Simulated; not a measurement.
Values are calculated unless marked as measured or tabulated.
Species: the meitnerium ion Mt0.75+. Configuration: [Rn] 5f14 6d(up 3.5, down 3.5) 7s(up 0.75, down 0.5) (fractional occupations, a model configuration).

Level of theory: scalar-relativistic Kohn-Sham, PBEsol, spin-polarised, spherical densities, point nucleus (a radial shooting solver on a logarithmic mesh with Libxc functionals).

Energy parts (Ry):
part                        energy
total                  -87384.2036
kinetic                114688.5722
electron-nucleus      -232104.5108
Hartree                 31310.5016
exchange-correlation    -1278.7667

Orbitals (lengths in bohr, moments of r in powers of bohr; r(max) is where P^2 peaks):
orbital  occ.  eigenvalue (Ry)    r(max)
1s up       1        -13199.57  0.005607
1s down     1        -13199.57  0.005607
2s up       1        -2651.933   0.03597
2s down     1        -2651.933   0.03597
2p up       3        -2017.609   0.03306
2p down     3        -2017.609   0.03306
3s up       1        -704.8568    0.1038
3s down     1        -704.8567    0.1038
3p up       3        -535.2756    0.1120
3p down     3        -535.2755    0.1120
3d up       5        -428.9782   0.09255
3d down     5        -428.9781   0.09255
4s up       1        -198.0972    0.2303
4s down     1        -198.0970    0.2303
4p up       3        -143.3064    0.2565
4p down     3        -143.3062    0.2565
4d up       5        -102.8357    0.2591
4d down     5        -102.8354    0.2591
4f up       7        -64.38012    0.2189
4f down     7        -64.37990    0.2189
5s up       1        -49.99657    0.4609
5s down     1        -49.99629    0.4609
5p up       3        -31.95303    0.5266
5p down     3        -31.95268    0.5266
5d up       5        -17.43355    0.5809
5d down     5        -17.43306    0.5809
5f up       7         -4.12613    0.6545
5f down     7         -4.12548    0.6544
6s up       1         -8.78337    0.9278
6s down     1         -8.78271    0.9278
6p up       3         -4.18297     1.134
6p down     3         -4.18116     1.134
6d up     3.5         -0.88438     1.533
6d down   3.5         -0.87627     1.530
7s up    0.75         -1.02844     2.228
7s down   0.5         -1.01550     2.226

The highest occupied level is 6d down at -11.922 eV. The density falls to 0.001 e/bohr^3 at r = 4.26 bohr. Summed over all electrons, <r^2> = 72.29 bohr^2, which gives a Langevin (diamagnetic) susceptibility term of -57.3 x 10^-6 cm^3/mol.

Run time: the calculation behind this needed 0.69 s (wall time) on one thread (processor not recorded).
